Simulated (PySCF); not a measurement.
Isomers of C6H6N2. Method used: TDDFT PBE0/def2-SVPD, vertical, gas phase, core orbitals frozen in the response (PySCF). Geometries: PBE0-D3(BJ)/def2-SVP; one conformer of each isolated species. Triplets are in the Tamm–Dancoff approximation.

A. `C#C[C@](C)(C#N)N=C`
B. `N#CC/C=C/CC#N`
C. `C=NC1=CC=CC=N1`
D. `C=C/C=N\C(=C)C#N`

Lowest singlet levels (six at most, fewer where fewer were computed) with oscillator strengths:

1. 241 nm (f 0.001); 206 nm (f 0.001); 196 nm (f 0.035); 186 nm (f 0.001); 182 nm (f 0.011); 180 nm (f 0.008); T1 4.28 eV
2. 325 nm (f 0.064); 251 nm (f 0.387); 238 nm (f 0.176); 222 nm (f 0.007); 203 nm (f 0.068); 197 nm (f 0.014)
3. 296 nm (f 0.016); 275 nm (f 0.003); 251 nm (f 0.191); 238 nm (f 0.006); 225 nm (f 0.115); 214 nm (f 0.016); T1 3.36 eV
4. 175 nm (f 0.399); 170 nm (f 0.000); 167 nm (f 0.033); 166 nm (f 0.000); 164 nm (f 0.073); 162 nm (f 0.000); T1 4.31 eV

Task: Which spectrum belongs to which structure?

Result: 1 = A, 2 = D, 3 = C, 4 = B.
- A: S1 at 5.14 eV, HOMO→LUMO (93%); Löwdin shares by element: HOMO nitrogen 53% or more, carbon 22% or more, hydrogen 6% or more (atoms not listed hold the other 19%); LUMO carbon 37% or more, nitrogen 33% or more, hydrogen 13% or more (atoms not listed hold the other 18%); HOMO -8.27 and LUMO -1.15 eV.
- B: S1 at 7.08 eV, HOMO→LUMO (78%); Löwdin shares by element: HOMO carbon 81% or more (atoms not listed hold the other 19%); LUMO carbon 72% or more (atoms not listed hold the other 28%); HOMO -8.60 and LUMO -1.02 eV; point group Ci, 3 of its 6 listed states under f = 0.0005.
- C: S1 at 4.19 eV, HOMO-1→LUMO (45%), HOMO→LUMO (34%), HOMO-2→LUMO (18%); Löwdin shares by element: HOMO carbon 44% or more, nitrogen 18% or more (atoms not listed hold the other 39%); LUMO carbon 35% or more, nitrogen 27% (atoms not listed hold the other 38%); HOMO -7.24 and LUMO -1.68 eV.
- D: S1 at 3.81 eV, HOMO→LUMO (62%), HOMO-1→LUMO (33%); Löwdin shares by element: HOMO carbon 46% or more, nitrogen 26% or more (atoms not listed hold the other 28%); LUMO carbon 53% or more, nitrogen 15% or more (atoms not listed hold the other 32%); HOMO -7.29 and LUMO -2.40 eV.

Timing: 4 timed runs behind this (TDDFT PBE0/def2-SVPD; inputs of 14 atoms) needed 35 s to 7.6 min of wall time each, on one thread (processor not recorded).
